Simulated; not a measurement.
Results of a calculation; reference values are marked as such.
Species: Ru V. Configuration: [Kr] 4d4.

Code: a radial shooting solver on a logarithmic mesh with Libxc functionals. Model: non-relativistic Kohn-Sham, exchange-only B88, spin-polarised, spherical densities, point nucleus; open shells are filled with parallel spins first (spin-orbit coupling, left out, can overturn this in heavy ions); relativity is left out, which matters for an element this heavy.

Energy parts (eV):
part                   energy
total             -120766.298
kinetic            120766.298
electron-nucleus  -285551.068
Hartree             47493.698
exchange            -3475.226

Orbitals (lengths in bohr, moments of r in powers of bohr; <r^-3> diverges for s and p1/2):
orbital	occ.	eigenvalue (eV)	<r^-3>	<r>
1s down	1	-21386.79	-	0.03463
1s up	1	-21386.78	-	0.03463
2s up	1	-3063.409	-	0.1509
2s down	1	-3062.643	-	0.1509
2p up	3	-2838.346	2682	0.1291
2p down	3	-2837.785	2683	0.1291
3s up	1	-579.1840	-	0.4150
3s down	1	-578.7848	-	0.4148
3p up	3	-490.9748	454.4	0.4084
3p down	3	-490.5124	454.2	0.4082
3d up	5	-328.7153	68.89	0.3835
3d down	5	-328.0086	68.88	0.3833
4s up	1	-122.4058	-	1.032
4s down	1	-118.5383	-	1.027
4p up	3	-95.6115	73.35	1.107
4p down	3	-91.6023	74.63	1.103
4d up	4	-52.8401	7.458	1.361
4d down	0	-48.7465	7.484	1.371
5s up	0	-38.5577	-	2.403
5s down	0	-36.0424	-	2.474
5p up	0	-31.4375	13.43	2.691
4f up	0	-18.6690	0.2009	2.824

The highest occupied level is 4d up at -52.840 eV. The density falls to 0.001 e/bohr^3 at r = 2.99 bohr. Spin moment in Bohr magnetons: 4. For comparison, the ionisation energy in NIST's Atomic Spectra Database is 59 eV (theoretical). In exact Kohn-Sham theory the highest level is minus the ionisation energy, but local and semilocal functionals leave it too shallow, through self-interaction and a potential that decays too fast; potentials with the right tail come closer. Virial ratio -V/T = 2.00000. The spin density at the nucleus is -2.140 e/bohr^3 (1s -0.031, 2s -0.686, 3s 0.132, 4s -1.555). Summed over all electrons, <r^2> = 22.85 bohr^2, which gives a Langevin (diamagnetic) susceptibility term of -18.1 x 10^-6 cm^3/mol.

The run behind this took 0.22 s of wall time on one thread (processor not recorded).
